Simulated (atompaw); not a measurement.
Building the PAW (atompaw) potential for Ac (PBE, scalar-relativistic).

atompaw 4.2.0.5 was run on this input:

```
Ac 89
GGA-PBE scalarrelativistic loggrid 2001 logderivrange -5 5 251
7 7 6 4 0 0
7 1 0
6 2 1
0 0 0
c
c
c
c
c
v
v
c
c
c
c
v
v
c
c
c
v
c
3
3.00 2.30 2.10 1.95
n
n
y
1.3
n
y
0.05
n
custom polynom vanderbiltortho besselshape
4 0 troulliermartins
2.45
3.00
2.55
3.00
3.00
3.00
3.00
PWSCFOUT
UPFDX 0.0125d0 UPFXMIN -7.d0 UPFZMESH 89.d0
END
```

Command:

```bash
atompaw < Ac.input > Ac.log
```

Resulting log (summary file):

```
Completed calculations for Ac (AE)

 Exchange-correlation type: GGA, Perdew-Burke-Ernzerhof

 Radial integration grid is logarithmic
 r0 =   7.7773785E-05 h =   6.9218669E-03   n =      2001 rmax =   8.0000000E+01

 Scalar relativistic calculation

 AEatom converged in  40 iterations
   nz     =  89.00
   delta  =       1.132838270685E-14

 All Electron Orbital energies:
  n  l      occupancy      energy
  1  0      2.0000000E+00 -7.8735200E+03
  2  0      2.0000000E+00 -1.4534935E+03
  3  0      2.0000000E+00 -3.6245402E+02
  4  0      2.0000000E+00 -9.0062578E+01
  5  0      2.0000000E+00 -1.9314313E+01
  6  0      2.0000000E+00 -2.9831742E+00
  7  0      2.0000000E+00 -2.8995750E-01
  2  1      6.0000000E+00 -1.2199259E+03
  3  1      6.0000000E+00 -2.9707685E+02
  4  1      6.0000000E+00 -6.8690364E+01
  5  1      6.0000000E+00 -1.2872067E+01
  6  1      6.0000000E+00 -1.4788975E+00
  7  1      0.0000000E+00 -8.7043234E-02
  3  2      1.0000000E+01 -2.3762202E+02
  4  2      1.0000000E+01 -4.6248683E+01
  5  2      1.0000000E+01 -5.8893717E+00
  6  2      1.0000000E+00 -1.6554072E-01
  4  3      1.4000000E+01 -2.2105491E+01

 Total energy
   Total                    :   -51407.75557355654018

 ---
 Completed calculations for Ac (SC)

 Exchange-correlation type: GGA, Perdew-Burke-Ernzerhof

 Radial integration grid is logarithmic
 r0 =   7.7773785E-05 h =   6.9218669E-03   n =      2001 rmax =   8.0000000E+01

 Scalar relativistic calculation

 SCatom converged in   4 iterations
   nz     =  89.00
   delta  =       2.350430996405E-14

 Valence Electron Orbital energies:
  n  l      occupancy      energy
   6  0      2.0000000E+00 -2.9831742E+00
   7  0      2.0000000E+00 -2.8995751E-01
   6  1      6.0000000E+00 -1.4788975E+00
   7  1      0.0000000E+00 -8.7043234E-02
   6  2      1.0000000E+00 -1.6554072E-01

 Total energy
   Total                    :   -51407.75557357989601
   Valence                  :     -937.43752283256606

 PAW parameters:
       lmax =            3
         rc =    3.0072825035512536
        irc =         1527
   rc_shape =    2.3117345405427305
    rc_vloc =    2.1127928313805309
    rc_core =    1.9578897619913032
   Vloc: Norm-conserving Troullier-Martins with l= 4;e=   0.0000E+00
   Projector type: polynomial pseudization + Vanderbilt ortho.
   Bessel compensation charge shape zeroed at   2.3117E+00

 Number of basis functions     7
 No.   n  nodes  l      Energy         Cp coeff         Occ
  1    6    5    0   -0.2983174E+01  0.1005162E+01  0.2000000E+01
  2    7    6    0   -0.2899575E+00  0.1416868E+02  0.2000000E+01
  3    6    4    1   -0.1478898E+01  0.5954096E+01  0.6000000E+01
  4    7    5    1   -0.8704323E-01  0.1202655E+03  0.0000000E+00
  5    6    3    2   -0.1655407E+00  0.7471957E+02  0.1000000E+01
  6  999    4    2    0.1300000E+01  0.2675785E+00  0.0000000E+00
  7  999    1    3    0.5000000E-01 -0.4124388E+00  0.0000000E+00

 Eigenvalues of overlap operator (in the basis of projectors):
    1        2.59331819E-02
    2        3.69290974E-01
    3        8.65653414E-01
    4        1.34218855E+01
    5        3.56059644E+01
    6        1.48111764E+02
    7        5.44641015E+02

 Orbital leakage outside PAW augmentation regions
   orb  is_core?  %out_of_sphere
   1 0    T           0.00
   2 0    T           0.00
   3 0    T           0.00
   4 0    T           0.00
   5 0    T           0.00
   6 0    F           1.22
   7 0    F          83.94
   2 1    T           0.00
   3 1    T           0.00
   4 1    T          -0.00
   5 1    T           0.00
   6 1    F           7.40
   7 1    F          96.02
   3 2    T           0.00
   4 2    T           0.00
   5 2    T           0.01
   6 2    F          57.73
   4 3    T           0.00

 Summary of PAW energies
   Total valence energy     :   -937.43753675404457
   Smooth energy            :     17.12628320051076
   One center               :   -954.56381995455536
   Smooth kinetic           :     16.20751993008030
   Vloc energy              :    -15.24515393489429
   Smooth exch-corr         :    -13.56306210965678
   One-center xc            :   -876.01678282456510
```

Note: ghost state, extra bound levels that the all-electron valence spectrum of the same l lacks: s at -20.9 eV. A true bound ghost makes a file unfit for plane-wave use.

The run took about 29 s on one core of a shared server CPU.
